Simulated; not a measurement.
Process, species as SMILES: C1([CH2])CC=1 -> [CH2-]C1=CC1 (an electron is taken up)
Structures are relaxed separately at B3LYP-D3(BJ)/def2-TZVP, one conformer each, not searched for the lowest. Markedly spin-contaminated UHF reference, which strains HF and MP2: [CH2]C1=CC1.
Geometry of the first species:
SMILES: [CH2]C1CC=1
```xyz
9

C      1.5995     0.1515    -0.1537
C      0.2550     0.0828     0.0121
C     -0.9022     0.5682     0.4947
C     -0.9983    -0.6972    -0.2803
H      2.1338    -0.6062    -0.7095
H      2.1689     0.9695     0.2686
H     -1.4378     1.3190     1.0464
H     -1.1757    -1.6355     0.2450
H     -1.4136    -0.6788    -1.2877
```
Charge 0, spin multiplicity 2.

Wanted: adiabatic electron affinity (electronic energy difference), positive where the reaction releases energy, in eV. Valence correlation only, unless marked. UHF or UKS for open shells. Spin-orbit coupling is left out. No relativistic terms. Anions need diffuse functions: aug- sets have them; def2-D sets add few; the other sets have none. CBS(X,Y): correlation extrapolated as X^-3; Hartree-Fock from the larger set. [CCSD(T)-MP2]/basis is that difference in the basis named.

| level | program | adiabatic electron affinity (eV) |
|---|---|---|
| HF/STO-3G | unnamed code | -5.03 |
| revPBE-D4/def2-TZVPD | unnamed code + dftd4 | 0.87 |

Q: What does RI-MP2/CBS(aug-cc-pVTZ,aug-cc-pVQZ)+[CCSD(T)-MP2]/aug-cc-pVTZ give?

A: 0.89 eV
